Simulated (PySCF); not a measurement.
**Electron correlation in Tl⁺ (thallium, charge +1)**

[Xe] 4f14 5d10 6s2, closed-shell 1S. Calculation: PySCF 2.14, in aug-cc-pwCVTZ-DK3 with one added diffuse shell each of s, d, f type (12s10p9d6f1g, 138 functions); scalar relativity by spin-free X2C-1e. Frozen: [Kr] 4d10 4f14; 20 electrons correlated.

| level | correlation energy (mhartree) |
| --- | --- |
| CCSD | -597.87 |
| (T) | -18.95 |
| CCSD(T) | -616.82 |

Diagnostics: T1 = 0.010, D1 = 0.0355, largest double amplitude 0.050.

Q: Is a single reference adequate?

A: Yes, within this model without spin-orbit coupling: T1 lies below 0.03 and no double amplitude reaches 0.07.

The PySCF run behind this took 36 s on 2 threads of Arm Neoverse V1. The host was shared with other jobs, which can slow a run. Work shared with other runs, such as the integrals, isn't counted.
